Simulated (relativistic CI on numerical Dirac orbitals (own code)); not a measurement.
## Electric-dipole transitions in Fm V

These numbers are calculated, not measured: Dirac-Coulomb-Breit CI, orbitals from a KLI potential per configuration, QED by a radiative potential, valence Slater integrals scaled by 0.85, P86 correlation energy added to each configuration (own radial code, finite nucleus).

CI space (outside the closed core [Xe] 4f14 5d10): 5f10 6s2 6p6, 5f9 6s2 6p6 6d, 5f9 6s2 6p6 7s, 5f12 6s2 6p4, 5f11 6s2 6p5, 5f9 6s2 6p6 7p, 5f9 6s2 6p6 8s, 5f9 6s2 6p6 7d, 5f9 6s2 6p6 6f, 5f8 6s2 6p6 7s2, 5f9 6s2 6p6 9s, 5f12 6p6. Levels of other configurations are missing.

```csv
λ vac (nm),Lower,Upper,A (s⁻¹),E lower (eV),E upper (eV)
64.952,5f10 6s2 6p6 5I_8 [1],5f9 6s2 6p6 6d 3K°_7 [390],1.85e+08,0.0000,19.0887
65.046,5f10 6s2 6p6 5I_8 [1],5f9 6s2 6p6 6d 5H°_7 [388],2.71e+08,0.0000,19.0609
65.271,5f10 6s2 6p6 5I_8 [1],5f9 6s2 6p6 6d 3L°_8 [381],6.42e+07,0.0000,18.9954
65.777,5f10 6s2 6p6 5I_8 [1],5f9 6s2 6p6 6d 5H°_7 [359],1.10e+09,0.0000,18.8492
65.781,5f10 6s2 6p6 5I_8 [1],5f9 6s2 6p6 6d 5I°_8 [357],2.46e+08,0.0000,18.8481
66.061,5f10 6s2 6p6 5I_8 [1],5f9 6s2 6p6 6d 5H°_7 [346],5.16e+08,0.0000,18.7681
66.111,5f10 6s2 6p6 5I_8 [1],5f9 6s2 6p6 6d 5H°_7 [344],2.35e+09,0.0000,18.7539
66.479,5f10 6s2 6p6 5I_8 [1],5f9 6s2 6p6 6d 5L°_8 [331],1.12e+08,0.0000,18.6501
66.765,5f10 6s2 6p6 5I_8 [1],5f9 6s2 6p6 6d 5K°_7 [324],4.62e+08,0.0000,18.5701
67.198,5f10 6s2 6p6 5I_8 [1],5f9 6s2 6p6 6d 5H°_7 [312],5.53e+08,0.0000,18.4504
67.422,5f10 6s2 6p6 5I_8 [1],5f9 6s2 6p6 6d 5I°_8 [306],1.67e+09,0.0000,18.3891
67.453,5f10 6s2 6p6 5I_8 [1],5f9 6s2 6p6 6d 3I°_7 [304],6.34e+07,0.0000,18.3808
67.793,5f10 6s2 6p6 5I_8 [1],5f9 6s2 6p6 6d 5H°_7 [296],8.65e+07,0.0000,18.2887
67.952,5f10 6s2 6p6 5I_8 [1],5f9 6s2 6p6 6d 5I°_8 [291],1.69e+09,0.0000,18.2459
68.173,5f10 6s2 6p6 5I_8 [1],5f9 6s2 6p6 6d 5H°_7 [285],5.85e+08,0.0000,18.1868
68.259,5f10 6s2 6p6 5I_8 [1],5f9 6s2 6p6 6d 3L°_9 [283],9.87e+07,0.0000,18.1637
68.735,5f10 6s2 6p6 5I_8 [1],5f9 6s2 6p6 6d 5K°_9 [272],2.65e+09,0.0000,18.0380
68.901,5f10 6s2 6p6 5I_8 [1],5f9 6s2 6p6 6d 5K°_9 [267],4.49e+08,0.0000,17.9945
68.947,5f10 6s2 6p6 5I_8 [1],5f9 6s2 6p6 6d 3K°_8 [266],1.39e+08,0.0000,17.9824
69.229,5f10 6s2 6p6 5I_8 [1],5f9 6s2 6p6 6d 5I°_8 [260],2.92e+08,0.0000,17.9092
70.699,5f10 6s2 6p6 3G_5 [2],5f9 6s2 6p6 6d 5F°_5 [375],9.76e+07,1.4303,18.9674
70.827,5f10 6s2 6p6 5I_8 [1],5f9 6s2 6p6 6d 5K°_7 [223],5.26e+07,0.0000,17.5053
71.112,5f10 6s2 6p6 3G_5 [2],5f9 6s2 6p6 6d 5G°_4 [360],1.21e+08,1.4303,18.8653
71.400,5f10 6s2 6p6 5I_8 [1],5f9 6s2 6p6 6d 5K°_9 [214],1.07e+08,0.0000,17.3647
71.983,5f10 6s2 6p6 5I_7 [3],5f9 6s2 6p6 6d 5H°_7 [346],6.34e+07,1.5441,18.7681
72.051,5f10 6s2 6p6 3G_5 [2],5f9 6s2 6p6 6d 5F°_4 [327],1.37e+08,1.4303,18.6381
72.115,5f10 6s2 6p6 3G_5 [2],5f9 6s2 6p6 6d 5H°_6 [325],9.65e+07,1.4303,18.6229
72.433,5f10 6s2 6p6 3G_5 [2],5f9 6s2 6p6 6d 3F°_4 [320],1.62e+08,1.4303,18.5473
72.532,5f10 6s2 6p6 5I_8 [1],5f9 6s2 6p6 6d 5K°_8 [194],4.54e+07,0.0000,17.0937
72.820,5f10 6s2 6p6 5I_7 [3],5f9 6s2 6p6 6d 5K°_7 [324],8.61e+07,1.5441,18.5701
74.210,5f10 6s2 6p6 5I_6 [5],5f9 6s2 6p6 6d 5K°_7 [324],1.10e+08,1.8629,18.5701
74.234,5f10 6s2 6p6 5I_7 [3],5f9 6s2 6p6 6d 5I°_8 [291],9.19e+07,1.5441,18.2459
74.274,5f10 6s2 6p6 5I_8 [1],5f9 6s2 6p6 6d 5H°_7 [174],1.25e+08,0.0000,16.6928
77.293,5f10 6s2 6p6 3K_8 [9],5f9 6s2 6p6 6d 3K°_8 [352],8.11e+07,2.7358,18.7766
79.216,5f10 6s2 6p6 5I_7 [3],5f9 6s2 6p6 6d 5H°_7 [201],5.50e+07,1.5441,17.1954
79.497,5f10 6s2 6p6 5I_8 [1],5f9 6s2 6p6 6d 7K°_8 [130],6.68e+07,0.0000,15.5960
79.798,5f10 6s2 6p6 5I_8 [1],5f9 6s2 6p6 6d 7H°_7 [129],6.57e+07,0.0000,15.5373
82.811,5f10 6s2 6p6 3G_5 [2],5f9 6s2 6p6 6d 5F°_5 [163],1.08e+08,1.4303,16.4022
83.185,5f10 6s2 6p6 5I_8 [1],5f9 6s2 6p6 6d 7H°_8 [117],1.05e+08,0.0000,14.9047
83.384,5f10 6s2 6p6 5I_7 [3],5f9 6s2 6p6 6d 5I°_7 [164],7.69e+07,1.5441,16.4132
83.905,5f10 6s2 6p6 5F_4 [6],5f9 6s2 6p6 6d 5F°_4 [200],1.23e+08,2.4102,17.1870
83.960,5f10 6s2 6p6 5I_6 [5],5f9 6s2 6p6 6d 5G°_6 [170],9.60e+07,1.8629,16.6300
86.167,5f10 6s2 6p6 3M_10 [22],5f9 6s2 6p6 6d 3N°_11 [340],9.44e+07,4.3333,18.7222
87.351,5f10 6s2 6p6 3G_5 [2],5f9 6s2 6p6 6d 5G°_6 [132],6.56e+07,1.4303,15.6241
87.788,5f10 6s2 6p6 5F_4 [6],5f9 6s2 6p6 6d 5G°_5 [168],8.58e+07,2.4102,16.5333
```

Terms are leading LS components. Brackets give the number of a level in order of energy, since labels repeat. The list gives strong lines, with weight on those to low levels, without lines whose two gauges differ by over a factor of 2.5, among the lowest 400 of 9430 levels, so that lines to higher ones, which can be the strongest, are missing. Levels whose partners in the same complex of configurations lie outside the list can be far off, and so can their lines. Rates are taken at the computed energies, electric ones in the length gauge.

At this charge configurations can still be misplaced by up to about 7 % of their energy. Levels and lines within the n = 5 or 6 shells can be off by up to 10 % or somewhat more, and those that change n by about 2 %, since core polarisation is missing.

LS names give the leading component of a level, which can be under half, so a name can repeat, a term be missing and a line seem to break the LS rules.

The run behind this took 18 s on one thread (processor not recorded).
